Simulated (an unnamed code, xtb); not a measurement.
PBE against CCSD(T) for BeH2, multiplicity 1. Each level is taken at its own relaxed geometries (xtb for GFN1-xTB, GFN2-xTB; the unnamed code for the rest; where no basis is named, def2-TZVP; no orbitals frozen; DFT functionals carry a dispersion term only where D3 is named; B3LYP without a tag has the VWN-RPA local term).

The structure compared is the lowest at CCSD(T) among those that both levels reach and that pass the checks made (modes over 15 cm⁻¹, clear bonding, no singlet with degenerate open orbitals and, where defined, T1 under 0.022 for singlets or 0.03 for open shells and <S²> within 0.1 of the pure value). Its geometry at CCSD(T):

```xyz
3

Be     0.0000     0.0000     0.0000
H      0.5664    -0.7324     0.9594
H     -0.5664     0.7324    -0.9594
```
Charge 0, spin multiplicity 1.

```json
[
 {"quantity": "mean Be–H bond (Å)", "GFN1-xTB": "1.278", "GFN2-xTB": "1.279", "B3LYP/6-31G*": "1.330", "HF": "1.335", "LDA/6-31G*": "1.348", "PBE": "1.344", "MP2": "1.331", "CCSD(T)": "1.333", "PBE − CCSD(T)": "+0.010"},
 {"quantity": "highest mode (cm⁻¹)", "GFN1-xTB": "2251", "GFN2-xTB": "2116", "B3LYP/6-31G*": "2283", "HF": "2279", "LDA/6-31G*": "2207", "PBE": "2184", "MP2": "2271", "CCSD(T)": "2241", "PBE − CCSD(T)": "-57"},
 {"quantity": "harmonic zero-point energy (kcal/mol)", "GFN1-xTB": "7.57", "GFN2-xTB": "7.14", "B3LYP/6-31G*": "8.32", "HF": "8.34", "LDA/6-31G*": "7.98", "PBE": "7.94", "MP2": "8.17", "CCSD(T)": "7.99", "PBE − CCSD(T)": "-0.05"}
]
```

The ab initio and DFT runs are restricted. Only some starts were tried; other isomers or loose complexes may lie lower. Modes are matched by rank, not by symmetry. 

CCSD(T) is a level with limits of its own, so these are differences from it and not errors. Differences are taken before rounding.
Bonds are judged by distance (1.2 times the sum of covalent radii, 1.32 for bridging hydrogen, 1.5 where pieces are held stiffly; atoms across a flat four-ring of two O, N, S or halogen bridges, and doubly bridged s-block atoms, are not joined).
